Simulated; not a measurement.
Values are calculated unless marked as measured or tabulated.
Neutral mendelevium, 101 electrons, occupied as [Rn] 5f13 7s2.

Code: a radial shooting solver on a logarithmic mesh with Libxc functionals. Model: scalar-relativistic Kohn-Sham, PBE, spin-unpolarised, spherical densities, finite nucleus; Fermi nuclear charge, rms radius 5.89 fm (estimated from 0.836 A^(1/3) + 0.57 fm); hard spherical wall at 12 bohr.

Energy parts (hartree):
total: -35608.4110
kinetic: 43749.9545
electron-nucleus: -91882.1942
Hartree: 13084.7343
exchange-correlation: -560.9057

Orbitals (lengths in bohr, moments of r in powers of bohr; r(max) is where P^2 peaks; r(90%) holds 90 % of the orbital's charge):
orbital	occ.	eigenvalue (hartree)	r(90%)	r(max)	<r^2>
1s	2	-5373.104	0.0221	0.006776	0.0001988
2s	2	-1042.556	0.0777	0.04154	0.002931
2p	6	-834.0987	0.0779	0.03660	0.002774
3s	2	-270.7704	0.189	0.1184	0.01883
3p	6	-214.1030	0.202	0.1237	0.02105
3d	10	-171.8454	0.190	0.1016	0.01770
4s	2	-72.50238	0.393	0.2626	0.08519
4p	6	-54.06495	0.433	0.2854	0.1023
4d	10	-37.96013	0.457	0.2879	0.1105
4f	14	-21.77800	0.459	0.2458	0.1040
5s	2	-16.66917	0.783	0.5332	0.3457
5p	6	-10.73966	0.897	0.5982	0.4483
5d	10	-5.20178	1.06	0.6659	0.6041
5f	13	-0.19875	1.76	0.8039	1.495
6s	2	-2.26667	1.75	1.118	1.691
6p	6	-0.92872	2.32	1.374	2.855
6d	0	-0.01176	6.76	2.457	19.53
6f	0	0.11527	9.83	7.910	61.36
7s	2	-0.14918	5.67	3.159	16.48
7p	0	-0.02487	8.18	4.916	35.19

The highest occupied level is 7s at -4.059 eV. The pressure on the wall is 0.00335 GPa. The density falls to 0.001 e/bohr^3 at r = 4.98 bohr. The electron density at the nucleus is 1.496e+07 e/bohr^3 (large components only).

Run time: the calculation behind this took 0.21 s of wall time on one thread (processor not recorded).
